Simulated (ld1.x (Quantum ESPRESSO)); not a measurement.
Pseudopotential generation for fermium (Fm): TM, PBE, scalar-relativistic.

fermium (Fm), norm-conserving Troullier–Martins (Kleinman–Bylander form), made with ld1.x (Quantum ESPRESSO) 7.5 (PBE, scalar-relativistic). Core [Xe] 4f14 5d10, reference 5f12 6s2 6p6 6d0 7s1.5 7p0.5. Waves: 6s (bound): rc 1.80 bohr; 6p (bound): rc 2.50 bohr; 6d (bound, empty): rc 3.85 bohr; 5f (bound): rc 0.85 bohr. Local part: all-electron potential smoothed inside 3.05 bohr (lloc = -1). Core correction: none.

Occupied shells without a wave of their own: 7p, 7s. They enter only through the test configuration that unscreens the potential.

Poles of the logarithmic derivatives, all-electron (AE) and pseudo (PS). s: poles at 0.1, 3.4 (AE) and 0.2, 2.9 (PS) Ry. p: poles at -1.9, 1.1, 4.7 (AE) and -1.9, 1.1, 4.6 (PS) Ry. d: poles at 0.2, 2.5 (AE) and 0.2, 2.7 (PS) Ry. f: poles at -0.4, 1.8, 4.8 (AE) and -0.4, 1.9 (PS) Ry. Test radius 4.21 bohr.

* Cutoffs needed: 260 Ry and over 300 Ry (the cutoffs (Ry, on a coarse ladder) from which the occupation-weighted sum of valence levels, in a spherical-Bessel basis at the reference potential, stays within 10 and 1 mRy of its value at 400 Ry)
* Ghost test: no extra level below or beside the all-electron valence levels (s, p, d, f tested) (spherical-Bessel basis up to 400 Ry, 20 bohr box)
* Largest excitation error: +345 meV (all-electron minus pseudo) for 5f12 6s2 6p6 6d0 7s0 7p0, out of 7 test configurations

Time and hardware: the run behind this took 3.3 s of wall time on one thread (processor not recorded).
